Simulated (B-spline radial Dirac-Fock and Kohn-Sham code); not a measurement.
**Electron momentum distribution of Md³⁺: Compton profiles**

System: the Md³⁺ ion, configuration [Rn] 5f11 7p1 (an excited configuration).

Level of theory: the impulse approximation on Dirac-Fock orbitals of the configuration average with a finite nucleus; a radial atomic solver. pz is in atomic units of momentum; subshell profiles are per electron, for a selection of subshells; open shells are spread over both j values by their weights.

```
  pz   J total   J 4d3/2   J 5s1/2   J 6p3/2   J 7p3/2
   0     9.978    0.0507     0.195     0.359     0.858
0.15     9.947    0.0507     0.194     0.359     0.849
0.22     9.894    0.0507     0.193     0.358     0.823
0.32     9.752    0.0507     0.190     0.356     0.734
0.47     9.391    0.0507     0.186     0.348     0.503
0.68     8.761    0.0507     0.176     0.319     0.190
   1     7.891    0.0507     0.157     0.238    0.0472
 1.5     6.723    0.0507     0.121     0.101    0.0345
 2.2     5.606    0.0506    0.0721    0.0239   0.00583
 3.2     4.363    0.0502    0.0319    0.0178   0.00255
 4.7     2.826    0.0476    0.0221   0.00623  0.000968
 6.9     1.879    0.0372    0.0150   0.00190  0.000256
  10     1.226    0.0175   0.00351  0.000945  0.000131
  15    0.6252   0.00328   0.00238  0.000211  2.82e-05
  22    0.2971   0.00212  0.000395  0.000103  1.39e-05
  32    0.1276   0.00112  0.000258  1.60e-05  2.15e-06
  47   0.04772  0.000213  5.62e-05  1.23e-05  1.66e-06
  69   0.01674  2.06e-05  8.72e-06  3.70e-06    < 1e-6
 100  0.006141  1.52e-06  7.35e-06    < 1e-6    < 1e-6
 150  0.001938    < 1e-6  3.07e-06    < 1e-6    < 1e-6
```

J(0) = 9.978. The 6p3/2 subshell gives the largest part, 14 %.

Mean momentum ⟨p⟩ by subshell (a.u.): 1s1/2 135, 2s1/2 47.9, 2p1/2 61.5, 2p3/2 46.2, 3s1/2 23.2, 3p1/2 27.6, 3p3/2 23.0, 3d3/2 27.6, 3d5/2 26.4, 4s1/2 12.5, 4p1/2 14.1, 4p3/2 12.2, 4d3/2 13.8, 4d5/2 13.3, 4f5/2 14.8, 4f7/2 14.5, 5s1/2 6.49, 5p1/2 7.01, 5p3/2 6.11, 5d3/2 6.31, 5d5/2 6.05, 5f5/2 5.22, 5f7/2 5.08, 6s1/2 2.80, 6p1/2 2.89, 6p3/2 2.38, 7p1/2 1.00, 7p3/2 0.914.

Values without a named source are computed, but for edge energies of neutral atoms, which are taken from tables.
